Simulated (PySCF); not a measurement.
Predicted microwave data (PBE0/pcSseg-1 in PySCF (dipole) on a GFN2-xTB geometry, gas phase) for one isomer of C4H7ClF2O2S:

| Item | Value |
| --- | --- |
| Rotational constants | A = 1934, B = 599.6, C = 555.5 MHz |
| Dipole components | \|μa\| = 3.36 D, \|μb\| = 1.08 D, \|μc\| = 0.00 D |
| Inertial defect | -194.28 u·Å² |
| κ | -0.94 |

**Question.** Which candidate fits, each taken in the one conformer that was computed?
A. `[CH3:1][CH2:2][CH2:3][C:4]([F:5])([F:6])[S:7](=[O:8])(=[O:9])[Cl:10]` with C1–C2–C3–C4 180°, C2–C3–C4–F5 62°, C3–C4–S7–O8 -65°
B. `[CH3:1][CH:2]([CH3:3])[C:4]([F:5])([F:6])[S:7](=[O:8])(=[O:9])[Cl:10]` with C1–C2–C4–F5 -176°, C2–C4–S7–O8 86°

**Answer.** A. It is CCCC(F)(F)S(=O)(=O)Cl, a near-prolate asymmetric top, point group Cs. The candidates at the same level (rigid rotor, commonest isotopes):

```
                 SMILES  A (MHz)  B (MHz)  C (MHz)  μa (D)  μb (D)  μc (D)  Δ (u·Å²)  point group                        rotor
  CCCC(F)(F)S(=O)(=O)Cl     1934    599.6    555.5    3.36    1.08    0.00   -194.28           Cs  near-prolate asymmetric top
CC(C)C(F)(F)S(=O)(=O)Cl     1669    803.3    696.0    3.31    1.01    0.34   -205.82           C1               asymmetric top
```

`CC(C)C(F)(F)S(=O)(=O)Cl` has B 34 % too high. In the right answer the mirror of this Cs structure is the ab plane, so μc vanishes by symmetry. No structure here is proved a minimum.

Time and hardware: of two timed runs behind this (PBE0/pcSseg-1 NMR shielding; inputs of 17 atoms), the shorter took 47 s of wall time and the longer 80 s, on one thread of Arm Neoverse N1 (where recorded). Some hosts were shared, so the times are rough.
